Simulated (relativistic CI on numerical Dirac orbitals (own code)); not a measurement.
# Radial parameters of Th16+

Calculated at this level of theory: Dirac-Coulomb-Breit CI, KLI orbitals optimised for each configuration, model QED (radiative potential, 1s self-energy scaled to tabulated hydrogen-like ionisation energies), unscaled Slater integrals (own radial code, finite nucleus).

Slater integrals F^k, G^k are unscaled and averaged over j, outside the closed core [Kr] 4d10 4f14; ζ comes from projecting the Hamiltonian with its Breit term on Σ l·s of the shell.

- 5s2 5p6 5d6: F^2(5d,5d) = 123400, F^4(5d,5d) = 84906, ζ(5d) = 25680 cm⁻¹; <r>(5d) = 0.8543, <r^2>(5d) = 0.8199 (bohr units).
- 5s2 5p6 5d5 5f: F^2(5d,5d) = 123570, F^4(5d,5d) = 85018, ζ(5d) = 25913, F^2(5d,5f) = 107710, F^4(5d,5f) = 72390, G^1(5d,5f) = 132040, G^3(5d,5f) = 83686, G^5(5d,5f) = 60642, ζ(5f) = 2962.9 cm⁻¹; <r>(5d) = 0.8527, <r^2>(5d) = 0.817, <r>(5f) = 1.017, <r^2>(5f) = 1.173 (bohr units).
- 5s2 5p5 5d7: ζ(5p) = 268160, F^2(5d,5d) = 123540, F^4(5d,5d) = 85004, F^2(5p,5d) = 128740, G^1(5p,5d) = 159270, G^3(5p,5d) = 101370, ζ(5d) = 25888 cm⁻¹; <r>(5p) = 0.752, <r^2>(5p) = 0.6331, <r>(5d) = 0.853, <r^2>(5d) = 0.8176 (bohr units).

Problem. Give the Racah parameters of the d shell in 5s2 5p6 5d6.

Solution. B = F²/49 − 5F⁴/441 = 1556 cm⁻¹ and C = 35F⁴/441 = 6739 cm⁻¹.

In this model ζ of a weakly bound d, f or g electron outside closed shells comes out too small, for d by up to a factor of two or three and at times with the wrong sign; that of an outer p electron is too small as well.

Averages of the first 10 configurations, taken without configuration mixing, which lowers the lowest level and can move excited configurations by several eV; other configurations of the list can lie among them:

| Configuration | Parity | States | Average energy above the lowest level (eV) |
| --- | --- | --- | --- |
| 5s2 5p6 5d6 | even | 210 | 15.7 |
| 5s2 5p6 5d5 5f | odd | 3528 | 126.0 |
| 5s2 5p5 5d7 | odd | 720 | 133.7 |
| 5s2 5p6 5d5 6s | even | 504 | 100.6 |
| 5s2 5p4 5d8 | even | 675 | 253.6 |
| 5s2 5p6 5d5 5g | even | 4536 | 212.7 |
| 5s2 5p6 5d5 6p | odd | 1512 | 135.7 |
| 5s2 5p6 5d4 6s2 | even | 210 | 188.8 |
| 5s 5p6 5d7 | even | 240 | 231.6 |
| 5s2 5p6 5d4 5f 6s | odd | 5880 | 212.5 |

Run time: the calculation behind this took 6.7 s (wall time) on one thread (processor not recorded).
